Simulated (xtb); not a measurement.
Here is a job for xtb.
```
$ xtb mol.xyz --gfn 1 --chrg -1 --uhf 1 --alpb cs2 --json

# file mol.xyz
9

C      0.37858705    -1.40799270     0.17076680
C     -0.96397958    -1.08753912     0.20720749
C     -1.23029263     0.24736622    -0.10972511
S      0.27791884     1.18476965    -0.17944570
C      1.21958090    -0.29303038     0.11664142
H      0.77263208    -2.41463041     0.26988164
H     -1.76243806    -1.80491837     0.36921296
H     -2.13061493     0.79473067     0.13096781
H      2.25034507    -0.28432037    -0.20827477
```

Q: What does this run give for the partial charges in atom order, total energy?

A: 
| Quantity | Result |
|---|---|
| partial charges in atom order | C1 -0.12, C2 -0.12, C3 -0.18, S4 -0.20, C5 -0.18, H6 -0.05, H7 -0.05, H8 -0.05, H9 -0.05 |
| total energy | -14.4785 Eh |
